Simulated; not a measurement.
Species: the boron ion B+. Configuration: [He] 2s2.

Method: Dirac Kohn-Sham, revPBE, spin-unpolarised, spherical densities, finite nucleus; Fermi nuclear charge, rms radius 2.406 fm; computed with a radial shooting solver on a logarithmic mesh with Libxc functionals.

Energy parts (eV):
part                     energy
total                  -662.454
kinetic                 660.710
electron-nucleus      -1487.384
Hartree                 261.939
exchange-correlation    -97.719

Orbitals (lengths in bohr, moments of r in powers of bohr; r(90%) holds 90 % of the orbital's charge):
orbital,occ.,eigenvalue (eV),r(90%),<r^4>
1s1/2,2,-193.7900,0.590,0.05723
2s1/2,2,-19.5259,2.78,25.30

The highest occupied level is 2s1/2 at -19.526 eV. For comparison, the ionisation energy in NIST's Atomic Spectra Database is 25.155 eV (measured). In exact Kohn-Sham theory the highest level is minus the ionisation energy, but local and semilocal functionals leave it too shallow, through self-interaction and a potential that decays too fast; potentials with the right tail come closer. The density falls to 0.001 e/bohr^3 at r = 3.32 bohr. Summed over all electrons, <r^2> = 7.792 bohr^2, which gives a Langevin (diamagnetic) susceptibility term of -6.17 x 10^-6 cm^3/mol. The electron density at the nucleus is 74.18 e/bohr^3.

Time and hardware: the run behind this needed 0.04 s on one thread (processor not recorded).
